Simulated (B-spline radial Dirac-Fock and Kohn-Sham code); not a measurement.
Energy-loss ionisation edge M1 of Fl

System: neutral flerovium, configuration [Rn] 5f14 6d10 7s2 7p2 (predicted ground configuration). These are calculated numbers from an atomic code on a B-spline grid; the model is the first Born approximation with generalised oscillator strengths from a Dirac-Hartree-Slater potential (longitudinal and transverse terms; continuum final states only, so no white lines or fine structure). The edge is taken at 11191.3 eV (orbital energy of the model).

Partial cross sections σ(β, Δ) in barn, integrated over a window Δ above the edge and up to the collection semi-angle β, for parallel illumination:

```
E₀ (kV)  β (mrad)  Δ = 25 eV  Δ = 50 eV  Δ = 100 eV  Δ = 200 eV  Δ = 300 eV
     60        10    0.00111    0.00229     0.00461     0.00913      0.0135
     60        50     0.0258     0.0533       0.108       0.213       0.315
     60       100     0.0865      0.180       0.365       0.726        1.07
     80         5   0.000381   0.000783     0.00157     0.00311     0.00458
     80        20    0.00597     0.0123      0.0246      0.0487      0.0719
     80        50     0.0335     0.0690       0.139       0.275       0.406
    100         5   0.000487   0.000996     0.00200     0.00394     0.00582
    100        10    0.00194    0.00396     0.00794      0.0157      0.0231
    100        20          ?          ?           ?           ?           ?
    100        50     0.0404     0.0829       0.167       0.330       0.488
    120        10    0.00236    0.00483     0.00966      0.0191      0.0281
    120       100      0.122      0.253       0.513        1.02        1.51
    200         5    0.00106    0.00217     0.00433     0.00853      0.0126
    300        20     0.0251     0.0512       0.102       0.202       0.298
```

**Question.** Give the row for 100 kV and 20 mrad.

**Answer.** 0.00755 b for 25 eV, 0.0155 b for 50 eV, 0.0310 b for 100 eV, 0.0612 b for 200 eV, 0.0904 b for 300 eV.
